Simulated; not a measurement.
## Molecular dynamics of CH₅FGe

Input file:

```yaml
crystal:
  periodic: [false, false, false]
  atoms:
    - { symbol: Ge, position_ang: [0.20887, -0.072622, -0.426919] }
    - { symbol: F, position_ang: [0.925374, 0.187011, 1.515503] }
    - { symbol: H, position_ang: [1.605483, -0.034777, 0.472757] }
    - { symbol: C, position_ang: [-0.880769, 1.557456, -0.697018] }
    - { symbol: H, position_ang: [-1.951477, 1.334913, -0.862176] }
    - { symbol: H, position_ang: [-0.770234, 2.155106, 0.231627] }
    - { symbol: H, position_ang: [-0.487046, 2.160668, -1.537567] }
    - { symbol: H, position_ang: [-0.820802, -1.247354, -0.230107] }
basis:
  gaussian: { orbitals: def2-SVP }
hamiltonian:
  xc: pbe
md:
  timestep: 0.5
  n_steps: 200
  ensemble: nve
  temperature: 100.0
  initial_velocities: maxwell_boltzmann
  seed: 2230
```

Launched with:

```bash
$ dft run input.yaml --threads 2 --pin off --max-ram 3072MiB --backend cpu --events-out ev --progress --plain --runs-dir out
```

It starts at the highest image of a converged band. Of that band: A vibrational analysis at the climbing image gives 2 clearly imaginary modes (1021i, 99i cm⁻¹): a point of higher order. A lower path may pass nearby, or the ends, which weren't checked, may share the extra mode.

Output, in part (one step line in 7, the closing report, with atoms numbered from 0):

```
md step     0: t =     0.00 fs  T =   100.0 K  F+E_penalty+E_count = -60329.21801633 eV  E_kin = 0.077556 eV  conserved = -60329.14046033 eV  (26 SCF iters)
md step     7: t =     3.50 fs  T =    51.1 K  F+E_penalty+E_count = -60329.17961126 eV  E_kin = 0.039623 eV  conserved = -60329.13998875 eV  (30 SCF iters)
md step    14: t =     7.00 fs  T =    88.3 K  F+E_penalty+E_count = -60329.20872777 eV  E_kin = 0.068474 eV  conserved = -60329.14025370 eV  (30 SCF iters)
md step    21: t =    10.50 fs  T =   132.0 K  F+E_penalty+E_count = -60329.24260230 eV  E_kin = 0.102346 eV  conserved = -60329.14025642 eV  (30 SCF iters)
md step    28: t =    14.00 fs  T =   191.9 K  F+E_penalty+E_count = -60329.28905548 eV  E_kin = 0.148832 eV  conserved = -60329.14022354 eV  (28 SCF iters)
md step    35: t =    17.50 fs  T =   307.0 K  F+E_penalty+E_count = -60329.37864381 eV  E_kin = 0.238089 eV  conserved = -60329.14055498 eV  (29 SCF iters)
md step    42: t =    21.00 fs  T =   321.1 K  F+E_penalty+E_count = -60329.38909593 eV  E_kin = 0.249064 eV  conserved = -60329.14003240 eV  (28 SCF iters)
md step    49: t =    24.50 fs  T =   420.5 K  F+E_penalty+E_count = -60329.46688121 eV  E_kin = 0.326090 eV  conserved = -60329.14079164 eV  (27 SCF iters)
md step    56: t =    28.00 fs  T =   448.9 K  F+E_penalty+E_count = -60329.48917316 eV  E_kin = 0.348136 eV  conserved = -60329.14103749 eV  (27 SCF iters)
md step    63: t =    31.50 fs  T =   394.5 K  F+E_penalty+E_count = -60329.44602246 eV  E_kin = 0.305975 eV  conserved = -60329.14004743 eV  (28 SCF iters)
md step    70: t =    35.00 fs  T =   398.1 K  F+E_penalty+E_count = -60329.44850032 eV  E_kin = 0.308751 eV  conserved = -60329.13974933 eV  (27 SCF iters)
md step    77: t =    38.50 fs  T =   378.3 K  F+E_penalty+E_count = -60329.43358660 eV  E_kin = 0.293411 eV  conserved = -60329.14017533 eV  (28 SCF iters)
md step    84: t =    42.00 fs  T =   383.5 K  F+E_penalty+E_count = -60329.43832706 eV  E_kin = 0.297397 eV  conserved = -60329.14092984 eV  (27 SCF iters)
md step    91: t =    45.50 fs  T =   368.7 K  F+E_penalty+E_count = -60329.42699344 eV  E_kin = 0.285917 eV  conserved = -60329.14107617 eV  (28 SCF iters)
md step    98: t =    49.00 fs  T =   305.0 K  F+E_penalty+E_count = -60329.37678315 eV  E_kin = 0.236511 eV  conserved = -60329.14027239 eV  (28 SCF iters)
md step   105: t =    52.50 fs  T =   286.1 K  F+E_penalty+E_count = -60329.36169100 eV  E_kin = 0.221915 eV  conserved = -60329.13977606 eV  (28 SCF iters)
md step   112: t =    56.00 fs  T =   274.9 K  F+E_penalty+E_count = -60329.35317680 eV  E_kin = 0.213234 eV  conserved = -60329.13994285 eV  (29 SCF iters)
md step   119: t =    59.50 fs  T =   299.8 K  F+E_penalty+E_count = -60329.37312600 eV  E_kin = 0.232503 eV  conserved = -60329.14062270 eV  (29 SCF iters)
md step   126: t =    63.00 fs  T =   333.4 K  F+E_penalty+E_count = -60329.39951819 eV  E_kin = 0.258566 eV  conserved = -60329.14095185 eV  (28 SCF iters)
md step   133: t =    66.50 fs  T =   307.1 K  F+E_penalty+E_count = -60329.37883207 eV  E_kin = 0.238162 eV  conserved = -60329.14066972 eV  (28 SCF iters)
md step   140: t =    70.00 fs  T =   294.3 K  F+E_penalty+E_count = -60329.36855385 eV  E_kin = 0.228243 eV  conserved = -60329.14031036 eV  (28 SCF iters)
md step   147: t =    73.50 fs  T =   257.7 K  F+E_penalty+E_count = -60329.33978197 eV  E_kin = 0.199895 eV  conserved = -60329.13988698 eV  (29 SCF iters)
md step   154: t =    77.00 fs  T =   238.4 K  F+E_penalty+E_count = -60329.32498108 eV  E_kin = 0.184929 eV  conserved = -60329.14005181 eV  (27 SCF iters)
md step   161: t =    80.50 fs  T =   256.9 K  F+E_penalty+E_count = -60329.33982968 eV  E_kin = 0.199206 eV  conserved = -60329.14062405 eV  (27 SCF iters)
md step   168: t =    84.00 fs  T =   243.8 K  F+E_penalty+E_count = -60329.33003719 eV  E_kin = 0.189120 eV  conserved = -60329.14091737 eV  (29 SCF iters)
md step   175: t =    87.50 fs  T =   236.6 K  F+E_penalty+E_count = -60329.32425584 eV  E_kin = 0.183495 eV  conserved = -60329.14076048 eV  (28 SCF iters)
md step   182: t =    91.00 fs  T =   208.4 K  F+E_penalty+E_count = -60329.30167239 eV  E_kin = 0.161628 eV  conserved = -60329.14004392 eV  (29 SCF iters)
md step   189: t =    94.50 fs  T =   183.8 K  F+E_penalty+E_count = -60329.28223035 eV  E_kin = 0.142543 eV  conserved = -60329.13968704 eV  (28 SCF iters)
md step   196: t =    98.00 fs  T =   221.7 K  F+E_penalty+E_count = -60329.31238425 eV  E_kin = 0.171975 eV  conserved = -60329.14040957 eV  (28 SCF iters)
md step   200: t =   100.00 fs  T =   200.1 K  F+E_penalty+E_count = -60329.29535223 eV  E_kin = 0.155206 eV  conserved = -60329.14014597 eV  (28 SCF iters)
Total energy: -60329.29538409 eV, -2217.0607127001 hartree
Atom 0 at     0.151384    -0.122809    -0.663743 Å, force    -0.164928     0.088148     0.438884 eV/Å
Atom 1 at     1.173044     0.344816     2.273505 Å, force     0.719180    -1.025762    -1.230647 eV/Å
Atom 2 at     1.701840    -0.231768     1.694862 Å, force    -0.781599     0.966671     0.907733 eV/Å
Atom 3 at    -0.911576     1.603245    -0.596251 Å, force    -0.460173    -0.706339    -0.448311 eV/Å
Atom 4 at    -1.989105     1.481021    -0.350534 Å, force     0.193746     0.059915    -0.074419 eV/Å
Atom 5 at    -0.430533     2.221203     0.162601 Å, force     0.328952     0.358630     0.558685 eV/Å
Atom 6 at    -0.802165     2.164701    -1.548149 Å, force     0.000209    -0.051553    -0.063111 eV/Å
Atom 7 at    -1.062959    -1.170312    -0.307433 Å, force     0.164613     0.310288    -0.088814 eV/Å
Dipole moment:     0.109851    -0.011057    -0.180331 e Å
```

All steps were run. The conserved energy stayed within 0.11 meV per atom of its start (net change 0.039 meV per atom), so the integration is sound. The kinetic energy rose, since the run started high on the potential surface and went downhill. It ends in pieces (CH4Ge + FH), so much of that is their flight and rotation, not heat. A run of 0.1 ps of so small a system gives no equilibrium averages. The orbitals stay closed-shell, which can raise the energy where a bond breaks towards radicals; this wasn't checked here.

Between its relaxed ends the band would form F2–H3 and break Ge1–F2, Ge1–H3. These pairs go: F2–H3 1.26 → 0.97 Å, Ge1–F2 2.09 → 3.14 Å, Ge1–H3 1.66 → 2.82 Å. In the last frame they stand as after the step (other bonds may differ from the relaxed reactants and products). It ends as CH4Ge + FH. Pairs count as bonded within 1.25 times the sum of covalent radii (0.12 Å more for H–H).

Last frame:

```xyz
8
Properties=species:S:1:pos:R:3
Ge 0.151 -0.123 -0.664
F 1.173 0.345 2.273
H 1.702 -0.232 1.695
C -0.912 1.603 -0.596
H -1.989 1.481 -0.350
H -0.430 2.221 0.163
H -0.802 2.165 -1.548
H -1.063 -1.170 -0.307
```

Run time: 3.6 min on 2 threads of Arm Neoverse V1, on a shared host, peak memory 0.12 GiB.
